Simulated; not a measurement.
The input (input.yaml):

```yaml
crystal:
  periodic: [false, false, false]
  atoms:
    - { symbol: Si, position_ang: [-0.7082, -0.1346, -0.4553] }
    - { symbol: S, position_ang: [0.6856, -0.4954, 1.6174] }
    - { symbol: F, position_ang: [0.2154, -0.4615, -1.7055] }
    - { symbol: F, position_ang: [-1.807, 0.987, -0.6901] }
    - { symbol: H, position_ang: [-1.4984, -1.3136, -0.2225] }
    - { symbol: H, position_ang: [0.9703, 1.0536, 0.768] }
    - { symbol: F, position_ang: [0.4827, 1.4602, -0.2518] }
    - { symbol: H, position_ang: [1.6596, -1.0956, 0.9398] }
magnetization:
  spin_polarized: true
basis:
  gaussian: { orbitals: def2-SVP }
hamiltonian:
  xc: pbe0
  dispersion: d4
relax:
  f_tol: 0.15
  max_steps: 25
  restrain:
    - { distance: [0, 6], at: 1.68, k: 30.0 }
    - { distance: [5, 1], at: 1.36, k: 30.0 }
    - { distance: [0, 1], at: 3.46, k: 30.0 }
    - { distance: [5, 6], at: 2.18, k: 30.0 }
```

Run as:

```bash
$ dft run input.yaml --threads 2 --pin off --max-ram 3072MiB --backend cpu --events-out ev --progress --plain --runs-dir out
```

Hardware: 2 threads of AMD EPYC 9R45 96-Core Processor (Zen 5), with other jobs on the host.

Question: Roughly how long does this run take, and how much memory?

Answer: 16 s, with a peak of 0.3 GiB, for 13 ionic steps.
